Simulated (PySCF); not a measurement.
## Which determinant of ZnAt lies lowest?

Unrestricted PBE0; basis Zn def2-SVP, At def2-SVP with ECP60; scalar-relativistic core potentials; PySCF 2.14. Outer shells of the fragments: Zn 3d10 4s2; At 5d10 6s2 6p5.

Followed along the bond (rough minima from three points):

```csv
2Ms+1,unpaired,⟨S²⟩ at the start,R at minimum (Å),Te (eV)
2,σ ↑,0.75,2.62,0.00
4,"σ ↑, π ↑↑",3.75,none in the scan,≤ 5.99
```

Solutions found at the starting distance of 2.615 Å, counted from the lowest of them; the search is not exhaustive and high or unbound solutions are not listed, so other states can lie among these:

| 2Ms+1 | unpaired | term | E (eV) | ⟨S²⟩ | ⟨Lz²⟩ | μ (D) |
| --- | --- | --- | --- | --- | --- | --- |
| 2 | σ ↑ | ²Σ⁺ | 0.00 | 0.75 | 0.00 | -2.87 |
| 2 | π ↑ | ²Π | 2.44 | 0.75 | 1.00 | 3.11 |
| 2 | π ↑ | ²Π | 4.65 | 0.80 | 1.00 | -3.30 |
| 4 | σ ↑, π ↑↑ | mixed | 6.11 | 3.75 | 2.01 | 2.56 |
| 4 | σ ↑, π ↑↑ | mixed | 6.27 | 3.75 | 2.01 | 2.59 |
| 4 | σ ↑↑, π ↑ | ⁴Π | 7.12 | 3.75 | 1.01 | 1.35 |

A term symbol is given only where ⟨S²⟩ and ⟨Lz²⟩ are close to those of a pure state; real π, δ and φ orbitals otherwise mix terms. A positive dipole means Zn(−)At(+).

Spin–orbit coupling is left out, which matters for elements this heavy, above all for dissociation energies. Counting both spins, an empty level lies below a filled one in some of these solutions, because spin and occupation are held.

The PySCF run behind this (2 atoms in its input) needed 8.5 s on one thread of Arm Neoverse V2. The host was shared, so the time is rough.
